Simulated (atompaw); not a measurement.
## Cutoff test, At, PAW (atompaw)

```json
{"Element": "astatine", "Generator": "atompaw 4.2.0.5", "Type": "PAW", "Functional": "LDA (PW92)", "Relativity": "scalar-relativistic", "Frozen core": "[Xe] 4f14", "Valence charge": "17", "Reference configuration": "5d10 6s2 6p5", "Partial waves": "6s (bound): rc 2.30 bohr; 6s channel at 2.65 Ry: rc 2.30 bohr; 6p (bound): rc 2.30 bohr; 6p channel at 0.45 Ry: rc 2.30 bohr; 5d (bound): rc 2.24 bohr; 5d channel at 2.25 Ry: rc 2.30 bohr", "Local potential": "bessel scheme, radius 1.65 bohr", "Core correction": "smooth core density matched at 1.85 bohr", "Augmentation charge": "sinc compensation charge, radius 1.90 bohr; PAW radius 2.30 bohr; waves and projectors: custom polynom vanderbiltortho"}
```

The pseudo-atom Hamiltonian at the reference potential is diagonalised in spherical Bessel functions j_l(qr) that vanish at 20 bohr, with q² up to the cutoff. All-electron valence levels (Ry): 6s -1.4451, 6p -0.5034, 5d -2.9207.

**Question.** How do the lowest levels (Ry) of each channel move with the cutoff, and are there ghosts?

**Answer.**

```json
{"cutoff (Ry)": "8", "s #1": "-1.4439", "p #1": "-0.5013", "d #1": "-0.7889", "d #2": "0.0620", "f #1": "0.1145", "f #2": "0.2394", "Σ f·Δε (mRy)": "21331.7"}
{"cutoff (Ry)": "10", "s #1": "-1.4446", "p #1": "-0.5018", "d #1": "-2.1692", "d #2": "0.0594", "f #1": "0.1145", "f #2": "0.2394", "Σ f·Δε (mRy)": "7524.0"}
{"cutoff (Ry)": "15", "s #1": "-1.4451", "p #1": "-0.5032", "d #1": "-2.8814", "d #2": "0.0590", "f #1": "0.1145", "f #2": "0.2394", "Σ f·Δε (mRy)": "394.4"}
{"cutoff (Ry)": "18", "s #1": "-1.4451", "p #1": "-0.5033", "d #1": "-2.9172", "d #2": "0.0590", "f #1": "0.1145", "f #2": "0.2394", "Σ f·Δε (mRy)": "35.9"}
{"cutoff (Ry)": "21", "s #1": "-1.4451", "p #1": "-0.5033", "d #1": "-2.9180", "d #2": "0.0590", "f #1": "0.1145", "f #2": "0.2394", "Σ f·Δε (mRy)": "27.5"}
{"cutoff (Ry)": "30", "s #1": "-1.4451", "p #1": "-0.5033", "d #1": "-2.9197", "d #2": "0.0589", "f #1": "0.1145", "f #2": "0.2394", "Σ f·Δε (mRy)": "10.7"}
{"cutoff (Ry)": "35", "s #1": "-1.4451", "p #1": "-0.5033", "d #1": "-2.9205", "d #2": "0.0589", "f #1": "0.1145", "f #2": "0.2394", "Σ f·Δε (mRy)": "2.6"}
{"cutoff (Ry)": "40", "s #1": "-1.4451", "p #1": "-0.5034", "d #1": "-2.9206", "d #2": "0.0589", "f #1": "0.1145", "f #2": "0.2394", "Σ f·Δε (mRy)": "1.6"}
{"cutoff (Ry)": "45", "s #1": "-1.4451", "p #1": "-0.5034", "d #1": "-2.9206", "d #2": "0.0589", "f #1": "0.1145", "f #2": "0.2394", "Σ f·Δε (mRy)": "1.4"}
{"cutoff (Ry)": "55", "s #1": "-1.4451", "p #1": "-0.5034", "d #1": "-2.9207", "d #2": "0.0589", "f #1": "0.1145", "f #2": "0.2394", "Σ f·Δε (mRy)": "0.3"}
{"cutoff (Ry)": "60", "s #1": "-1.4451", "p #1": "-0.5034", "d #1": "-2.9207", "d #2": "0.0589", "f #1": "0.1145", "f #2": "0.2394", "Σ f·Δε (mRy)": "0.2"}
{"cutoff (Ry)": "400", "s #1": "-1.4451", "p #1": "-0.5034", "d #1": "-2.9207", "d #2": "0.0589", "f #1": "0.1145", "f #2": "0.2394", "Σ f·Δε (mRy)": "0.0"}
```

Result: no extra level below or beside the all-electron valence levels (s, p, d, f tested); 10 mRy is reached at 35 Ry and 1 mRy at 50 Ry.

The atompaw run behind this took 6.3 s of wall time on one thread (processor not recorded).
